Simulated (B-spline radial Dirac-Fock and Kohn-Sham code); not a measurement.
**Photoelectron lines of Ra⁷⁺ at 899 eV**

System: radium as Ra⁷⁺, configuration [Xe] 4f14 5d10 6s2 6p1.

Input of the calculation (task.json; shells as n, l, electrons):

```json
{"items": [{
  "Z": 88,
  "q": 7,
  "cfg": [[1, 0, 2], [2, 0, 2], [2, 1, 6], [3, 0, 2], [3, 1, 6], [3, 2, 10], [4, 0, 2], [4, 1, 6], [4, 2, 10], [4, 3, 14], [5, 0, 2], [5, 1, 6], [5, 2, 10], [6, 0, 2], [6, 1, 1]],
  "A": 226,
  "rrms": 5.7211,
  "do": ["binding", "quiet", "photo"],
  "hv": [40.81, 196.0, 222.0, 400, 800, 899.0, 1000, 4120.0, 5414.7, 16200.0, 17479.3, 19400.0, 68100.0, 100000, 136000.0, 200000]
}]}
```

Command: `python xray_run.py task.json out`

Method: the independent-particle Dirac-Slater model, thresholds from Dirac-Fock. Computed with an atomic code on a B-spline grid. The asymmetry parameter β is from the dipole term alone. Kinetic energies are from the vacuum level. Open shells are spread statistically over j, without multiplet splitting.

```tsv
subshell	electrons	binding (eV)	kinetic (eV)	σ (kb)	β
N4 (4d3/2)	4	733.3	165.7	223	-0.18
N5 (4d5/2)	6	700.0	199.0	365	0.19
N6 (4f5/2)	6	378.9	520.1	783	0.70
N7 (4f7/2)	8	371.0	528.0	1020	0.73
O1 (5s)	2	347.6	551.4	18.9	1.64
O2 (5p1/2)	2	289.0	610.0	14.9	1.03
O3 (5p3/2)	4	249.8	649.2	54.3	1.08
O4 (5d3/2)	4	161.3	737.7	52.0	0.76
O5 (5d5/2)	6	155.7	743.3	79.7	1.04
P1 (6s)	2	111.8	787.2	4.92	1.69
P2 (6p1/2)	0.33	96.31	802.7	0.638	1.21
P3 (6p3/2)	0.67	88.21	810.8	2.20	1.19
```

Branching ratios of the spin-orbit partners (statistical value in brackets): 4d 1.64 (1.50), 4f 1.30 (1.33), 5p 3.64 (2.00), 5d 1.53 (1.50), 6p 3.45 (2.00).
